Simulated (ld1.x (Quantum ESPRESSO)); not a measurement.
**einsteinium, PAW: configuration errors across variants**

```json
{"Element": "Es (Z = 99)", "Generator": "ld1.x (Quantum ESPRESSO) 7.5", "Type": "PAW", "Functional": "LDA (PZ)", "Relativity": "fully relativistic", "Frozen core": "[Xe] 4f14 5d10", "Valence charge": "21", "Reference configuration": "5f10 6s2 6p6 6d0 7s0 7p0 (charge +3)", "Partial waves": "6s (bound): rcut 1.80, rcutus 2.05 bohr; 7s (bound, empty): rcut 1.80, rcutus 2.05 bohr; 6p (bound): rcut 2.25, rcutus 2.70 bohr; 7p (bound, empty): rcut 2.25, rcutus 2.70 bohr; 6d (bound, empty): rcut 2.25, rcutus 2.60 bohr; 6d channel at -0.5 Ry: rcut 2.25, rcutus 2.60 bohr; 5f (bound): rcut 0.85, rcutus 0.95 bohr; 5f channel at -2.2 Ry: rcut 0.85, rcutus 0.95 bohr", "Local potential": "all-electron potential smoothed inside 1.95 bohr (lloc = -1)", "Core correction": "Bessel-smoothed model core, default radius (core density twice the valence density)", "Augmentation charge": "BESSEL, radius 0.80 bohr"}
```

Open shells are filled in proportion to 2j + 1 (rel_dist='average').

All-electron excitation energies from the reference (eV): (1) 5f11 6s2 6p6 6d0 7s2 7p0 -46.010; (2) 5f11 6s2 6p6 6d0 7s1 7p0 -39.053; (3) 5f11 6s2 6p6 6d0 7s0 7p0 -26.287.

1 further variants failed, have other tests or too few solved ones, and are left out.

Errors AE − PS in meV (a dash: test not solved or not reliable):

```csv
change,(1),(2),(3),bound ghosts
base,+176,+200,+224,not determined
"waves 6s (bound): rcut 1.46, rcutus 1.54 bohr; 7s (bound): rcut 1.46, rcutus 1.54 bohr",+195,+206,+218,not determined
"waves 6s (bound): rcut 1.80, rcutus 1.92 bohr; 7s (bound): rcut 1.80, rcutus 1.92 bohr",–,–,–,not determined
"waves 6s (bound): rcut 1.80, rcutus 2.08 bohr; 7s (bound): rcut 1.80, rcutus 2.08 bohr",+176,+200,+224,not determined
"waves 6s (bound): rcut 1.80, rcutus 2.32 bohr; 7s (bound): rcut 1.80, rcutus 2.32 bohr",+172,+206,+225,not determined
"waves 6s (bound): rcut 1.80, rcutus 2.48 bohr; 7s (bound): rcut 1.80, rcutus 2.48 bohr",–,–,–,not determined
"waves 6s (bound): rcut 1.80, rcutus 2.70 bohr; 7s (bound): rcut 1.80, rcutus 2.70 bohr",–,–,–,not determined
"waves 6s (bound): rcut 1.80, rcutus 2.94 bohr; 7s (bound): rcut 1.80, rcutus 2.94 bohr",–,–,–,not determined
"waves 6s (bound): rcut 1.80, rcutus 3.12 bohr; 7s (bound): rcut 1.80, rcutus 3.12 bohr",–,–,–,not determined
```

(1) Give the same row for: waves 6s (bound): rcut 1.26, rcutus 1.34 bohr; 7s (bound): rcut 1.26, rcutus 1.34 bohr.

Answers

(1) +101, +100, +95; bound ghosts: not determined.

Timing: 10 timed runs behind this took 2.8 to 4 s of wall time each (median 3.4 s), on one thread (processor not recorded).
